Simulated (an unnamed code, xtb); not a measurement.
One start relaxed at several levels (xtb for GFN2-xTB, else the unnamed code in def2-TZVP; correlated levels with the program's default frozen cores; the unnamed code runs restricted): [CH2N]+ (intended: SMILES C#[NH+]), bond C1-N2 stretched by 0.9 A.

```xyz
4

C      0.0257     0.7411    -0.6737
N     -0.0256    -0.7636     0.6937
H      0.0373     1.5447    -1.3897
H     -0.0376    -1.5223     1.3698
```
Charge +1, spin multiplicity 1.

Bonds are judged by distance (1.2 times the sum of covalent radii, 1.32 for bridging hydrogen, 1.5 where pieces are held stiffly; atoms across a flat four-ring of two O, N, S or halogen bridges, and doubly bridged s-block atoms, are not joined).

```csv
level,first stationary point,lowering from it (kcal/mol),final structure,point group,C–N bonds (Å),C–H bonds (Å),N–H bonds (Å),lowest mode (cm⁻¹),"rough cost (core-s, shared machine)"
GFN2-xTB,minimum,0.0,same bonds,C∞v,1.133,1.074,1.016,591,-
HF,minimum,0.0,same bonds,C∞v,1.110,1.073,1.002,791,20
MP2,minimum,0.0,same bonds,C∞v,1.143,1.080,1.017,654,50
CCSD(T),minimum,0.0,same bonds,C∞v,1.140,1.083,1.017,647,300
```
